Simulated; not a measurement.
# A barrier at the coupled-cluster level

Start structure (C₂H₈SSi, closed shell), relaxed at PBE0-D4/def2-TZVP:

```tsv
atom	x (Å)	y (Å)	z (Å)
Si1	-0.0746	0.2384	-0.4455
H2	-0.6599	1.4260	-1.1285
S3	0.4305	-1.2413	-1.9210
H4	-0.8217	-1.3715	-2.3899
C5	1.5397	0.6937	0.3700
C6	-1.3145	-0.4269	0.7804
H7	1.9930	-0.1785	0.8474
H8	2.2489	1.0937	-0.3575
H9	1.3748	1.4540	1.1379
H10	-0.9151	-1.3023	1.2975
H11	-2.2418	-0.7204	0.2830
H12	-1.5595	0.3351	1.5263
```

The step: C₂H₈SSi (C[SiH](C)S) → C₂H₆SSi (C[Si](C)=S) + H₂; bonds formed: H2–H4; bonds broken: Si1–H2, S3–H4. Computed with an electronic-structure code (basis: def2-TZVPP and def2-QZVPP); correlated methods freeze the cores. Extrapolation: Hartree–Fock as exp(−7.88 √X), correlation as X^−2.97. Energies below are by CCSD(T) at an estimated basis limit (MP2 extrapolated from triple and quadruple zeta, plus CCSD(T) − MP2 in triple zeta).

(1) What are the electronic barrier and the energy of the step, from the start structure to the end structure? (To be estimated.)

T1 diagnostic: at most 0.015.

Answers

(1) The calculation gives: Barrier 49.09 kcal/mol; step energy 27.39 kcal/mol (uphill); reverse barrier, their difference, 21.70 kcal/mol. Barrier and step energy count from the start structure, the reverse barrier from the end structure.

The saddle point: One imaginary mode of 1078i cm⁻¹.
```tsv
pair	start (Å)	saddle (Å)	end (Å)
H2–H4	3.07	0.97	0.75
Si1–H2	1.49	1.72	3.30
S3–H4	1.34	1.87	3.50
```

Zero-point energy (harmonic, PBE0-D4): ZPE is 57.63 kcal/mol at the start and 55.97 kcal/mol at the saddle, so the barrier goes from 49.09 to 47.44 kcal/mol.

First-order rate constant out of the start structure at 898 K by transition-state theory, with harmonic vibrational free energies alone and no tunnelling: ΔA‡ = 49.96 kcal/mol, so k = (kB T/h) exp(−ΔA‡/kB T) ≈ 10^1 s⁻¹ (an order of magnitude at best: rotation, the number of equivalent paths and anharmonicity are left out).

For scale, one of the runs: CCSD(T)/def2-TZVPP, 258 basis functions, launched by `dft run in.yaml --threads 4 --pin off --events-out ev --progress --plain --max-ram 9574MiB`. Time: 110 s of wall clock on 4 CPU threads of an Arm Neoverse V1; the host was shared. Peak host memory: 5.6 GiB.
